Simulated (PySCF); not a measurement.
**EPR parameters of [C6H11N]+**

C₆H₁₁N (charge +1 and doublet state).
Structure used (GFN2-xTB), in Å, numbered top down from 1:
```xyz
18
C6H11N angstrom
C     -1.2493    1.1688    0.4218
C     -1.1083   -0.1134   -0.2816
C     -2.3438   -0.9086   -0.5097
C      0.1084   -0.5755   -0.6594
C      1.3306    0.1070   -0.3136
C      2.5975   -0.4432   -0.8903
N      1.3164    1.1132    0.4563
H     -1.9667    1.1421    1.2391
H     -0.2064    1.4149    0.8160
H     -1.4871    1.9892   -0.2567
H     -2.8084   -1.1577    0.4445
H     -2.1367   -1.8264   -1.0510
H     -3.0670   -0.3124   -1.0658
H      0.2019   -1.4952   -1.2142
H      2.5151   -0.4768   -1.9759
H      3.4626    0.1511   -0.6092
H      2.7282   -1.4640   -0.5310
H      2.1041    1.6931    0.7044
```

The hyperfine couplings belong to this conformer and change with its torsions.

As a line formula: `[H]/N=C(\C)[CH+][C](C)C` [radical] (charge +1).

Theory: UKS B3LYP, pcH-1 on C H N, non-relativistic, mean-field spin-orbit, GIAO (PySCF 2.14.0). One conformer (not necessarily the lowest) at the GFN2-xTB geometry, without solvent, vibrations or thermal averaging. Couplings are sensitive to structure, and on GFN2-xTB geometries they can be far from those on DFT ones, by a factor of two or more for some ions and for spin on atoms past the first row. The SCF solution wasn't tested for stability.

```
g1, g2, g3                      : 2.00221, 2.00326, 2.00463
g_iso                           : 2.00337
Form of g                       : rhombic: the two nearest values differ by 44 % of g3 − g1
⟨S²⟩                            : 0.7584 (exact 0.7500)
HOMO–LUMO gap, α and β orbitals : 5.42, 2.36 eV
```

Isotropic coupling and dipolar principal values T1 to T3, in MHz:

```
atom  isotope  a_iso     T1     T2    T3  Mulliken spin population
  C1      13C   50.7  -27.3  -26.5  53.8                      0.26
  C2      13C  -13.0   -8.6    0.0   8.7                     -0.03
  C3      13C   19.7   -3.3   -2.9   6.2                      0.02
  C4      13C   11.6  -11.3   -9.8  21.1                      0.14
  C5      13C  -22.9  -14.9    1.0  13.8                     -0.07
  C6      13C   42.8   -8.0   -7.1  15.0                      0.07
  N7      14N  125.0  -29.8  -23.5  53.3                      0.60
  H8       1H    1.4  -12.2   -2.5  14.7                      0.00
  H9       1H  106.6  -40.2  -29.8  70.0                      0.01
 H10       1H    9.5  -12.0   -1.1  13.1                      0.00
 H11       1H   -4.0   -2.2   -1.6   3.8                      0.00
 H12       1H    5.5   -2.3   -0.1   2.4                      0.00
 H13       1H    0.2   -2.2   -0.3   2.6                      0.00
 H14       1H   -7.8   -5.5   -2.4   7.9                      0.00
 H15       1H    1.2   -3.8   -0.8   4.6                      0.00
 H16       1H   -5.2   -5.4   -1.4   6.8                      0.00
 H17       1H   -0.3   -3.7   -0.8   4.6                      0.00
 H18       1H   58.4  -31.1  -13.4  44.5                      0.01
```

The Mulliken spin populations are largest on N7 (+0.60), C1 (+0.26), C4 (+0.14) and C5 (-0.07). The positive populations add up to 1.12 and the negative ones to -0.12, together 2S = 1.

C2, the radical centre as drawn in `[H]/N=C(\C)[CH+][C](C)C`, holds a spin population of -0.03 out of 1.

Axes: g1 points within 15° of the C2–C4 bond and g2 points within 15° of the C1–H10 bond.

Under fast tumbling the dipolar parts average out, and these isotropic splittings remain: 1 × 14N (N7, I = 1, 3 lines) with 4.46 mT, 1 × 1H (H18, I = 1/2, 2 lines) with 2.08 mT, 3 × 1H (H8/H9/H10, I = 1/2, 4 lines) with 1.40 mT, 1 × 1H (H14, I = 1/2, 2 lines) with 0.28 mT and 3 × 1H (H15/H16/H17, I = 1/2, 4 lines) with 0.05 mT.

Nuclei that the bonding pattern makes equivalent are averaged, as if the motion that swaps them (rotation, inversion, ring flip) were fast. C1 and C3, with what hangs on them, aren't averaged: C2 is flat or nearly so (angle sum 360°), and its turn about the short C2–C4 bond (1.36 Å) is taken as slow. The three 1H nuclei of mean +39.2 MHz run from 1.4 to 106.6 MHz in the frozen geometry. The three 1H nuclei of mean -1.4 MHz run from -5.2 to 1.2 MHz in the frozen geometry.

The 13C coupling of C1 (50.7 MHz) shows only in satellite lines or after enrichment, since that isotope makes up about 1.07 % of natural carbon.

The PySCF run behind this (18 atoms in its input) took 60 s of wall time on one thread of Arm Neoverse V2, with a peak memory of 1.1 GiB. The host was shared, so the time is rough.
